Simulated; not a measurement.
Cm, 96 electrons, occupied as [Rn] 5f6 6d2 7s1.5 7p0.5 (fractional occupations, a model configuration). Calculated with a radial shooting solver on a logarithmic mesh with Libxc functionals: scalar-relativistic Kohn-Sham, r2SCAN, spin-polarised, spherical densities, finite nucleus; open shells are filled with parallel spins first (spin-orbit coupling, left out, can overturn this in heavy ions); meta-GGA in the generalised Kohn-Sham scheme; Fermi nuclear charge, rms radius 5.8153 fm.

Unscreened Slater integrals over Kohn-Sham orbitals (eV). They are taken over the spin-up orbitals.

integral     value
F0(7p,7p)   4.7636
F2(7p,7p)   2.5520
F0(7p,6d)   5.7711
F2(7p,6d)   2.1295
G1(7p,6d)   1.4480
G3(7p,6d)   1.0305
F0(7p,7s)   5.4839
G1(7p,7s)   2.9428
F0(7p,5f)   6.2314
F2(7p,5f)  0.88106
G2(7p,5f)  0.21252
G4(7p,5f)  0.18987
F0(6d,6d)   9.0294
F2(6d,6d)   4.6246
F4(6d,6d)   3.0269
F0(6d,7s)   7.6019
G2(6d,7s)   2.8826
F0(6d,5f)   11.465
F2(6d,5f)   3.5211
F4(6d,5f)   1.8232
G1(6d,5f)   1.8594
G3(6d,5f)   1.4160
G5(6d,5f)   1.0734
F0(7s,7s)   6.8560
F0(7s,5f)   8.7229
G3(7s,5f)  0.45970
F0(5f,5f)   21.233
F2(5f,5f)   10.570
F4(5f,5f)   6.9059
F6(5f,5f)   5.0713

Derived for the open shells (J is the average intra-shell exchange parameter used in DFT+U). 5f: F4/F2 = 0.653, F6/F2 = 0.480, J = (286 F2 + 195 F4 + 250 F6)/6435 = 0.8761 eV. 6d: Racah B = F2/49 - 5 F4/441 = 0.06006 eV, C = 35 F4/441 = 0.2402 eV, C/B = 4.00, F4/F2 = 0.655, J = (F2 + F4)/14 = 0.5465 eV. 7p: J = F2/5 = 0.5104 eV.

The calculation behind this took 0.38 s of wall time on one thread (processor not recorded).
